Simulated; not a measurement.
Results of a calculation; reference values are marked as such.
Fractional charge and spin in the 6p shell of francium: the spin-up occupation runs from 2 to 3 and the spin-down occupation from 2 to 3; the fullest corner is Fr, [Hg] 7s(up 0.5, down 0.5) 6p(up 3, down 3). Level of theory: scalar-relativistic Kohn-Sham, PBEsol, spin-polarised, spherical densities, finite nucleus; Fermi nuclear charge, rms radius of each element as measured or else 0.836 A^(1/3) + 0.57 fm (a radial shooting solver on a logarithmic mesh with Libxc functionals). Energy (eV) minus the two flat planes that join the four corners (they meet along the diagonal where the two added fractions sum to one electron); zero is where a piecewise linear energy would lie.

down \ up,2,2.5,3
2,0.000,-1.124,0.000
2.5,-1.124,0.168,-1.004
3,0.000,-1.004,0.000

Corners above the fullest one (they belong to Fr+ and the next ion): (up 3, down 2) 16.158 eV, (up 2, down 3) 16.158 eV, (up 2, down 2) 41.527 eV. With half an added electron in each spin the energy lies 0.168 eV from the planes, and with half an added electron in spin up alone -1.124 eV. The planes are only a guide here: the flat-plane condition holds for ground states with one frontier orbital, while this shell lies below other occupied shells, so the corners above the fullest one are inner-hole states and not the ground states of those ions.

Timing: 6 timed runs behind this took 0.32 to 0.38 s of wall time each (median 0.33 s), on one thread (processor not recorded).
